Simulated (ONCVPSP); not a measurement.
## curium: one change to an ONCV potential, before and after

Cm, optimised norm-conserving Vanderbilt (ONCV), made with ONCVPSP 4.0.1 (PBE, non-relativistic). Core [Xe] 4f14 5d10, reference 5f7 6s2 6p6 6d1 7s1 7p1. Waves: 6s+7s: rc 2.20 bohr, ncon 3, nbas 6, qcut 5.5 1/bohr, 2 projectors; 6p+7p: rc 2.75 bohr, ncon 4, nbas 8, qcut 5.5 1/bohr, 2 projectors; 6d: rc 3.40 bohr, ncon 4, nbas 8, qcut 3.9 1/bohr, 3 projectors, debl 1.9 Ha; 5f: rc 1.50 bohr, ncon 3, nbas 8, qcut 10.2 1/bohr, local. Local part: the f channel. Core correction: none.

Change: f: qcut 14.1.

Cutoffs: the cutoffs (Ha) at which the residual kinetic energy of the hardest occupied pseudo-wave falls to 1 and 0.1 mHa per electron; they do not see the model core or the augmentation charge, which bear on the density cutoff. Errors are all-electron minus pseudo energies relative to the spin-unpolarised reference configuration.

**Question.** How do hardness, ghosts and transferability respond?

**Answer.** The potential gets harder (45 Ha and 49 Ha → 62 Ha and 71 Ha); both files keep a bound ghost (p, s); of the 4 tests that both files solve, the error grows in 1 and shrinks in 0 by more than 15 % and 0.3 meV (median size 0.4 → 0.3 meV); the range in which the f phases agree widens (upper end 1.2 → 2.2). The waves are optimised to have the least kinetic energy above qcut, so the cutoff follows it (qcut²/2 in Ha).

```csv
quantity,base,changed
"cutoff, loose",45 Ha,62 Ha
"cutoff, tight",49 Ha,71 Ha
loose cutoff by channel,"s 11 Ha, p 6.0 Ha, d 5.3 Ha, f 45 Ha","s 11 Ha, p 6.0 Ha, d 5.3 Ha, f 62 Ha"
bound ghosts,"s, p","s, p"
GHOST(+) flags under 300 eV,d at 132.0 eV,"d at 92.4 eV, s at 134.9 eV"
"error for 5f7 6s2 6p6 6d1 7s2 7p0, meV [ΔE -2.17 eV]",-0.1,-0.1
"error for 5f7 6s2 6p6 6d1 7s1 7p0, meV [ΔE 3.64 eV]",-0.1,-0.1
"error for 5f7 6s2 6p6 6d1 7s0 7p0, meV [ΔE 14.30 eV]",-0.7,-0.6
"error for 5f7 6s2 6p6 6d0 7s2 7p0, meV [ΔE 4.93 eV]",+1.0,+1.5
s: phases at 2.23 bohr within 0.05 rad from the reference energy up to (Ha; the scan ends near 5),to the end of the scan,4.3
p: phases at 2.79 bohr within 0.05 rad from the reference energy up to (Ha; the scan ends near 5),4.0,3.7
d: phases at 3.46 bohr within 0.05 rad from the reference energy up to (Ha; the scan ends near 5),to the end of the scan,to the end of the scan
f: phases at 1.52 bohr within 0.05 rad from the reference energy up to (Ha; the scan ends near 5),1.2,2.2
```

 A true bound ghost makes a file unfit for plane-wave use even where its test errors are small: the radial tests pick states by their node count and pass the ghost by.

Of two timed runs behind this, the shorter needed 6 s of wall time and the longer 6.2 s, on one thread (processor not recorded).
